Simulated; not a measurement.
A set of 12 reactions (substitution), with CCSD(T)/CBS values in kJ/mol:

| reaction | ΔE |
| --- | --- |
| `C[O][Zr]([OH])([NH]C(C)(C)C)[O]C` + `CC(=N)N` → `CNC(C)=N` + `C[O][Zr]([OH])([NH]C(C)C)[O]C` | 33.9 |
| `C[O][In]([CH3])[Cl]` + `[OH][GaH][SeH]` → `C[O][GaH][SeH]` + `C[O][InH][Cl]` | 97.2 |
| `OB1CC1Cl` + HBr → `OB1CC1Br` + HCl | -13.2 |
| `CC#C[SiH3]` + `[NH2][AlH2]` → `[AlH2][NH]C#C[SiH3]` + CH₄ | 19.7 |
| `C[CH]1[GeH2][B]1F` + `C#C[SiH](O)F` → `C#C[SiH](F)OC` + `F[B]1[CH2][GeH2]1` | 55.6 |
| `N[B]([GeH3])CF` + H₂Te → `FC[TeH]` + `N[BH][GeH3]` | 31.8 |
| `BCBS` + `O[SiH3]` → `BCO[SiH3]` + `BS` | 119.2 |
| `C[CH2][ZnH]` + HCl → `Cl[CH2][ZnH]` + CH₄ | 3.4 |
| `C[CH]1[AlH][GeH2]1` + H–F → `F[CH]1[AlH][GeH2]1` + CH₄ | 66.0 |
| `[SiH3]OCI` + HI → `ICI` + `O[SiH3]` | -31.6 |
| `OC([SiH3])Cl` + HBr → `[SiH3]C(Cl)Br` + H₂O | -24.2 |
| `CC#C[SiH3]` + `C=N` → `C=NC#CC` + SiH₄ | 88.8 |

Gas-phase electronic energies from the program, PBE0-D4/def2-TZVP geometries. CCSD(T)/CBS is the MP2 limit (def2-TZVPP, def2-QZVPP) plus CCSD(T) − MP2 in def2-TZVPP, frozen cores. This one scheme is used for every species. Functionals use def2-TZVPP. B3LYP here is the variant with VWN-RPA as its local correlation; programs differ in this. def2 core potentials past Kr. For Br, Ga, Ge, I, In, Se, Te, Zr outer-core shells are correlated without core-valence functions, which leaves a few kJ/mol of doubt a bond. Scalar relativity is left out up to krypton. One conformer a species, not always the lowest.

Give the mean, mean absolute and largest difference (level minus CCSD(T)/CBS, kJ/mol) for: PBE0-D4, B3LYP-D4, ωB97X-V, ωB97M-V, B2PLYP, PBE, PBE0, HF/def2-TZVPP, MP2/def2-TZVPP, CCSD/def2-TZVPP, MP2/def2-QZVPP, SCS-MP2/def2-QZVPP, MP2/CBS(def2), CCSD/CBS(def2). (Estimate.)

Computed: 
```tsv
level	mean	mean absolute	largest
PBE0-D4	-2.3	7.5	-20.0
B3LYP-D4	-5.0	10.5	-22.4
ωB97X-V	-2.6	8.9	-16.5
ωB97M-V	-1.1	6.6	-15.0
B2PLYP	-3.2	6.7	-16.7
PBE	-5.4	10.5	-28.8
PBE0	-2.9	8.2	-20.1
HF/def2-TZVPP	-3.7	13.2	24.1
MP2/def2-TZVPP	1.7	4.6	10.2
CCSD/def2-TZVPP	0.6	4.2	8.7
MP2/def2-QZVPP	1.3	5.3	11.6
SCS-MP2/def2-QZVPP	-0.7	1.5	-4.8
MP2/CBS(def2)	1.3	6.0	13.0
CCSD/CBS(def2)	0.2	1.6	2.8
```

The largest T1 diagnostic in the set is 0.016, for `C[O][InH][Cl]` (customary mark 0.02).

CCSD(T)/CBS is a level of theory with its own doubt, and the functionals carry their triple-zeta basis error, so these figures describe this set and don't rank the functionals.

Wall times of runs on species here (2 to 28 atoms): PBE0-D4/def2-TZVPP single point (42 runs), 0.15 to 12 s each on 2 to 10 threads, plus one NVIDIA H100 GPU for 2 of the runs; B97M-V/def2-TZVPP single point (35 runs), 0.45 to 24 s each on 2 to 10 threads, plus one NVIDIA H100 GPU for 2 of the runs; MP2/def2-QZVPP single point (29 runs), 4.3 to 59 s each on 2 to 10 threads, plus one NVIDIA H100 GPU for 2 of the runs; CCSD(T)/def2-TZVPP single point (40 runs), 0.25 s to 7.4 min each on 2 to 10 threads, plus one NVIDIA H100 GPU for 2 of the runs. They ran on various AMD EPYC, Arm Neoverse and Intel Xeon processors (where recorded). Some hosts and some GPUs were shared, and the program was a development build.
